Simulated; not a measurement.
Values are calculated unless marked as measured or tabulated.
Species: Ca2+. Configuration: [Ne] 3s1 3p6 4f1 (not the ground configuration).

Level of theory: non-relativistic Kohn-Sham, LDA (Slater exchange, Perdew-Wang correlation), spin-polarised, spherical densities, point nucleus; open shells are filled with parallel spins first (a radial shooting solver on a logarithmic mesh with Libxc functionals).

Energy parts (hartree):
| part | energy |
|---|---|
| total | -672.78458 |
| kinetic | 671.77056 |
| electron-nucleus | -1576.63874 |
| Hartree | 265.32768 |
| exchange-correlation | -33.24408 |

Orbitals (lengths in bohr, moments of r in powers of bohr):
orbital  occ.  eigenvalue (hartree)      <r^4>   <1/r>
1s up       1             -145.1173  0.0001670   19.49
1s down     1             -145.1007  0.0001670   19.49
2s up       1             -16.19625    0.04538   3.997
2s down     1             -16.17933    0.04525   3.998
2p up       3             -13.43750    0.03723   3.933
2p down     3             -13.42087    0.03710   3.934
3s up       1              -2.73385      3.372   1.243
3s down     0              -2.68128      3.443   1.238
3p up       3              -2.03476      4.772   1.137
3p down     3              -1.98570      4.917   1.131
3d up       0              -0.98717      13.00  0.8834
3d down     0              -0.94635      13.76  0.8733
4s up       0              -0.72726      147.6  0.4521
4s down     0              -0.70209      144.1  0.4566
4p up       0              -0.56814      262.4  0.3897
4p down     0              -0.54026      258.8  0.3950
4f up       1              -0.23630       1895  0.2014
4f down     0              -0.21096       2375  0.1940
5f up       0              -0.12597      19030  0.1302
5f down     0              -0.11772      23820  0.1247

The highest occupied level is 4f up at -6.430 eV. The configuration is held as typed, so some empty levels lie below it. Summed over all electrons, <r^2> = 48.53 bohr^2, which gives a Langevin (diamagnetic) susceptibility term of -38.4 x 10^-6 cm^3/mol. The spin density at the nucleus is 28.28 e/bohr^3 (1s 0.24, 2s -0.03, 3s 28.07), a Fermi contact field of 1.48e+03 T. The electron density at the nucleus is 5267 e/bohr^3. Spin moment in Bohr magnetons: 2.

Run time: the calculation behind this took 0.13 s (wall time) on one thread (processor not recorded).
